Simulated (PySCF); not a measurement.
Ligand exchange on a metal centre used in film growth or etching (M(amd)X3, M = Zr). All species are isolated molecules in the gas phase. One relaxed conformer stands for each flexible species; it need not be the lowest. In the def2 sets, heavy atoms carry core potentials. All members: neutral, multiplicity 1. Level: TPSSh-D3(BJ)/def2-TZVP // BP86-D3(BJ)/def2-SVP (PySCF), beside PBE-D3(BJ)/def2-TZVP // BP86-D3(BJ)/def2-SVP (PySCF) at the same geometries. 

```tsv
species	HOMO–LUMO gap, PBE (eV)	HOMO–LUMO gap, TPSSh-D3(BJ) (eV)
[Zr(formamidinato)(H)3]	3.34	4.57
[Zr(formamidinato)(Br)3]	3.37	4.30
[Zr(formamidinato)(Cl)3]	3.48	withheld
[Zr(formamidinato)(NH2)3]	3.96	5.00
[Zr(formamidinato)(F)3]	4.10	5.13
[Zr(formamidinato)(OH)3]	4.28	5.32
```

**Question.** Fit y = a + b·x, y being the HOMO–LUMO gap at the first level, to the 5 complete rows by least squares, with x = the PBE value in eV. Give a, b and the rms residual, and predict the withheld value.

**Answer.** Means of the 5 rows: x̄ = 3.81, ȳ = 4.864 eV. Σ(x − x̄)² = 0.742 and Σ(x − x̄)(y − ȳ) = 0.6982, so b = 0.941 and a = ȳ − b·x̄ = 1.279 eV. The rms residual is 0.095 eV. At x = 3.48 the line gives 4.55 eV. The run for [Zr(formamidinato)(Cl)3] gave 4.44 eV, so the line is off by 0.11 eV, within twice the rms residual.

Codes: PySCF.
